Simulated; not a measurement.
Reactions of C2H3NTe, SMILES `NC#C[TeH]`.

Program: an electronic-structure code. Geometries: PBE0-D4/def2-TZVP. ΔE: electronic, gas phase. CCSD(T)/CBS is the MP2 limit (def2-TZVPP, def2-QZVPP) plus CCSD(T) − MP2 in def2-TZVPP, frozen cores. This one scheme is used for every species. DFT in def2-TZVPP. Elements past krypton have def2 core potentials. For As, Ge, Se, Te outer-core shells are correlated without core-valence functions, which leaves a few kJ/mol of doubt a bond. Scalar relativity is left out up to krypton. Each species was taken in one conformer, which may not be the lowest.

```json
{"reaction": "`NC#C[TeH]` + propane → `CC(C)[TeH]` + `C#CN`", "CCSD(T)/CBS(def2) (eV)": "0.10"}
{"reaction": "`NC#C[TeH]` + H₂Se → `NC#C[SeH]` + H₂Te", "CCSD(T)/CBS(def2) (eV)": "0.23"}
{"reaction": "`NC#C[TeH]` + `B1N[SiH2]1` → `[TeH]B1N[SiH2]1` + `C#CN`", "CCSD(T)/CBS(def2) (eV)": "?"}
{"reaction": "`NC#C[TeH]` + `C[O][GeH3]` → `[GeH3][O]C[TeH]` + `C#CN`", "CCSD(T)/CBS(def2) (eV)": "?"}
{"reaction": "`NC#C[TeH]` + `N[AsH2]` → `N[AsH][TeH]` + `C#CN`", "CCSD(T)/CBS(def2) (eV)": "-0.88"}
{"reaction": "`NC#C[TeH]` + NH₃ → `NC#CN` + H₂Te", "CCSD(T)/CBS(def2) (eV)": "0.58"}
```

Problem. Fill in the missing values. (Best estimate.)

Solution. Computed: `NC#C[TeH]` + `B1N[SiH2]1` → `[TeH]B1N[SiH2]1` + `C#CN`: -0.78 eV; `NC#C[TeH]` + `C[O][GeH3]` → `[GeH3][O]C[TeH]` + `C#CN`: +0.15 eV.

Largest T1 diagnostic: 0.014, for `B1N[SiH2]1`.

Wall-clock times of runs on species here (3 to 12 atoms): PBE0-D4/def2-TZVPP single point (15 runs), 0.25 to 4.4 s each; PBE0-D4/def2-TZVP relaxation (15 runs), 1.4 to 47 s each; MP2/def2-QZVPP single point (11 runs), 8.5 to 42 s each; PBE0-D4/def2-TZVP vibrational analysis (14 runs), 1.5 s to 3 min each. They ran on 2 to 4 threads of various AMD EPYC, Arm Neoverse and Intel Xeon processors (where recorded). Some hosts were shared, and the program was a development build.
